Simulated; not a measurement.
Consider the formal exchange of groups at the Si–C bond: `F[CH]([AlH2])[SiH2][SiH3]` + `[SiH3][GeH2][GeH2][GeH3]` → `[SiH3][SiH2][GeH2][GeH2][GeH2][SiH3]` + `F[CH2][AlH2]`.

Program: an electronic-structure code. Geometries: PBE0-D4/def2-TZVP. ΔE: electronic, gas phase. CBS: MP2 limit from def2 TZ/QZ plus the TZ coupled-cluster correction, frozen cores. Functionals use def2-TZVPP. B3LYP here is the variant with VWN-RPA as its local correlation; programs differ in this. For Ge outer-core shells are correlated without core-valence functions, which leaves a few kJ/mol of doubt a bond. Scalar relativity is left out up to krypton. Each species was taken in one conformer, which may not be the lowest.

```csv
level,ΔE (kJ/mol)
B3LYP-D4,-41.7
PBE,-35.9
r2SCAN,-35.2
SCS-MP2/def2-QZVPP,-39.0
```

What does CCSD(T)/CBS give? (Best estimate.)

The program gave: -42.8 kJ/mol. The listed levels differ from it by 1.1, 6.9, 7.6, 3.8 kJ/mol.

Largest T1 diagnostic among the species: 0.013.

The D4 term adds −10.9 kJ/mol with B3LYP and −7.1 kJ/mol with PBE0; it sums over pairs of atoms, weighted by their polarisabilities, and B3LYP, whose exchange is more repulsive, gets the larger term. In def2-TZVPP, CCSD(T) changes the Hartree–Fock value by −12.3 kJ/mol (the triples alone add −1.2 kJ/mol) and MP2 changes it by −14.4 kJ/mol.

CCSD(T)/CBS has its own doubt, a few kJ/mol and more with outer-core shells, so smaller differences from it don't rank the levels.

Wall-clock times of runs on species here (7 to 20 atoms): PBE0-D4/def2-TZVPP single point (4 runs), 1.6 to 8 s each on 2 to 6 threads, plus one NVIDIA H100 GPU for 2 of the runs; PBE0-D4/def2-TZVP vibrational analysis (2 runs), 45 s to 2.6 min each on 2 to 3 threads, plus one NVIDIA H100 GPU for one of the runs. They ran on Arm Neoverse V1 or Arm Neoverse V2 (where recorded). Some hosts and some GPUs were shared, and the program was a development build.
